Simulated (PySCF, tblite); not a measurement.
Isomers of C5H15NSSi, one GFN2-xTB conformer each. Single-point energies are computed at PBE0/pcSseg-1 (PySCF, gas phase, no added dispersion term), electronic only.

Question: Rank them by PBE0/pcSseg-1 energy, lowest first (kcal/mol).
A. `[CH3:1][C:2]([CH3:3])([CH2:4][NH2:5])[CH2:6][S:7][SiH3:8]` with C1–C2–C4–N5 -57°, C2–C4–N5–H 172° and -70°, C1–C2–C6–S7 180°, C2–C6–S7–Si8 -178°
B. `[CH3:1][CH2:2][NH:3][SiH2:4][S:5][CH:6]([CH3:7])[CH3:8]` with C1–C2–N3–Si4 -86°, C2–N3–Si4–S5 175°, N3–Si4–S5–C6 176°, Si4–S5–C6–C7 154°
C. `[CH3:1][NH:2][SiH2:3][S:4][CH2:5][CH:6]([CH3:7])[CH3:8]` with C1–N2–Si3–S4 180°, N2–Si3–S4–C5 66°, Si3–S4–C5–C6 -177°, S4–C5–C6–C7 -61°
D. `[CH3:1][CH:2]([CH3:3])[CH2:4][N:5]([CH3:6])[SiH2:7][SH:8]` with C1–C2–C4–N5 -175°, C2–C4–N5–C6 -100°, C4–N5–Si7–S8 27°, N5–Si7–S8–H 170°

Answer: B (0.0), C (0.5), D (5.5), A (18.9).

As drawn, the highest has a quaternary carbon, which the lowest lacks. Neighbours under 2.5 kcal/mol apart (CCN[SiH2]SC(C)C and CN[SiH2]SCC(C)C) can change places with a better method, another conformer or zero-point energy. GFN2-xTB itself gives, in the same order: 3.9, 7.8, 0.0, 25.1. GFN2-xTB puts CC(C)CN(C)[SiH2]S lowest instead; measured from each level's own lowest isomer, the values differ by up to 7.3 kcal/mol (CN[SiH2]SCC(C)C: 7.8 against 0.5).

Q: Which frontier levels, dipoles and rotational constants go with these structures?

A: 
| SMILES | HOMO (eV, PBE0/pcSseg-1) | LUMO (eV) | dipole (D) | A, B, C (MHz) |
| --- | --- | --- | --- | --- |
| CCN[SiH2]SC(C)C | -6.61 | 0.15 | 1.24 | 3993, 535.8, 516.4 |
| CN[SiH2]SCC(C)C | -6.66 | 0.57 | 2.13 | 2934, 619.3, 567.5 |
| CC(C)CN(C)[SiH2]S | -6.37 | 0.50 | 1.62 | 1663, 1001, 728.3 |
| CC(C)(CN)CS[SiH3] | -6.56 | 0.27 | 0.42 | 2821, 654.3, 622.8 |

Q: What happens when harmonic zero-point energies from GFN2-xTB frequencies are added?

A: 
```csv
SMILES,ZPE (kcal/mol),electronic (kcal/mol),with ZPE (kcal/mol)
CCN[SiH2]SC(C)C,121.0,0.0,0.0
CN[SiH2]SCC(C)C,120.9,0.5,0.4
CC(C)CN(C)[SiH2]S,119.6,5.5,4.2
CC(C)(CN)CS[SiH3],119.7,18.9,17.7
```

The zero-point energies span 1.4 kcal/mol. The order is unchanged.

Q: As an exercise, what shares would exp(−E/RT) give at 500 K from these electronic energies alone (no entropy, no degeneracies)?

A: RT = 0.994 kcal/mol: CCN[SiH2]SC(C)C 62.5 %, CN[SiH2]SCC(C)C 37.3 %, CC(C)CN(C)[SiH2]S 0.2 %, CC(C)(CN)CS[SiH3] under 0.1 %.

Wall-clock times with 23 atoms in the input: PBE0/pcSseg-1 NMR shielding in PySCF (4 runs), 68 s to 2 min each. They ran on one thread of various Arm Neoverse and Intel Xeon processors. The times give a sense of scale. The hosts were shared, so the times are rough.
